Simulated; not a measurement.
`C=CBB(C)S`. The species carries charge 0 and has multiplicity 1.

```xyz
14

C    -2.481   -1.239   -0.503
C    -1.368   -0.864    0.139
B    -0.430    0.209   -0.453
B     0.980    0.741    0.260
C     2.420    0.177   -0.015
S     0.865    2.086    1.443
H    -3.154   -2.003   -0.121
H    -2.753   -0.783   -1.451
H    -1.147   -1.355    1.086
H    -0.788    0.701   -1.494
H     3.220    0.667    0.544
H     2.449   -0.895    0.214
H     2.650    0.254   -1.083
H    -0.462    2.305    1.433
```

**Question.** What are the harmonic wavenumbers in cm⁻¹ at PBE0-D4/def2-TZVP (finite differences of forces, unscaled)? (Best estimate.)

**Answer.** Computed: 48, 76, 89, 117, 172, 233, 355, 432, 453, 565, 617, 793, 795, 845, 855, 924, 1009, 1038, 1056, 1059, 1104, 1217, 1318, 1325, 1446, 1452, 1454, 1658, 2548, 2684, 3031, 3094, 3119, 3127, 3139, 3219.

**Question.** Is this a minimum?

**Answer.** Yes, all 36 modes are real.

**Question.** Give the ideal-gas thermochemistry at 298.15 K and 1 bar (rigid rotor, harmonic oscillator; point group C1, symmetry number 1).

**Answer.** Zero-point energy 277.9 kJ/mol; H(298) − E = 303.5 kJ/mol; entropy 389.2 J/(mol·K), of which translation 166.0, rotation 118.1, vibration 105.0; G(298) − E = 187.5 kJ/mol. Modes under 100 cm⁻¹ are hindered rotations or soft bends, so the harmonic entropy is rough.

**Question.** And at 400, 500, 600, 800 and 1000 K?

**Answer.** 
| T (K) | H − E (kJ/mol) | S (J/mol/K) | G − E (kJ/mol) |
| --- | --- | --- | --- |
| 400 | 318.3 | 431.6 | 145.7 |
| 500 | 335.4 | 469.7 | 100.6 |
| 600 | 354.7 | 504.8 | 51.8 |
| 800 | 398.2 | 567.2 | -55.5 |
| 1000 | 446.8 | 621.3 | -174.5 |

**Question.** Rotational constants (cm⁻¹)?

**Answer.** 0.1536, 0.04504, 0.03707.

Wall times of runs on this molecule (14 atoms): PBE0-D4/def2-TZVP relaxation, 42 s; PBE0-D4/def2-TZVP vibrational analysis, 2.8 min. They ran on 4 threads of Intel Xeon 6975P-C. The hosts were shared with other jobs. The program was a development build.
